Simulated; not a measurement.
Consider the ligand exchange at the Si–N bond: `CN(C)[SiH2]O` + `OCF` → `O[SiH2]OCF` + `CNC`.

Gas-phase electronic energies from the program, PBE0-D4/def2-TZVP geometries. CCSD(T)/CBS adds triple-zeta CCSD(T) − MP2 to the extrapolated MP2 energy (def2 sets, frozen cores). Functionals use def2-TZVPP. Each species was taken in one conformer, which may not be the lowest.

```csv
level,ΔE (kcal/mol),difference from CCSD(T)/CBS
PBE-D4,-6.9,1.8
ωB97M-V,-8.7,0.0
PBE,-7.8,0.9
PBE0,-8.4,0.3
HF/def2-TZVPP,-12.8,-4.1
HF/def2-QZVPP,-13.0,-4.3
MP2/def2-QZVPP,-8.3,0.4
SCS-MP2/def2-QZVPP,-9.2,-0.5
HF/CBS(def2),-13.0,-4.3
CCSD/CBS(def2),-9.3,-0.6
CCSD(T)/CBS,-8.7,0
```

Largest T1 diagnostic among the species: 0.012.

The D4 term adds +1.3 kcal/mol with B3LYP and +0.8 kcal/mol with PBE0; it sums over pairs of atoms, weighted by their polarisabilities, and B3LYP, whose exchange is more repulsive, gets the larger term. In def2-TZVPP, CCSD(T) changes the Hartree–Fock value by +4.1 kcal/mol (the triples alone add +0.6 kcal/mol) and MP2 changes it by +4.6 kcal/mol.

B3LYP here is the variant with VWN-RPA as its local correlation; programs differ in this.

CCSD(T)/CBS has its own doubt, a few kJ/mol and more with outer-core shells, so smaller differences from it don't rank the levels.

Wall times of runs on species here (6 to 14 atoms): PBE-D4/def2-TZVPP single point (4 runs), 0.85 to 3.4 s each; CCSD(T)/def2-TZVPP single point (4 runs), 7.5 s to 3.9 min each. They ran on 2 to 4 threads of AMD EPYC 7R13 or Arm Neoverse N1 (where recorded). Some hosts were shared, and the program was a development build.
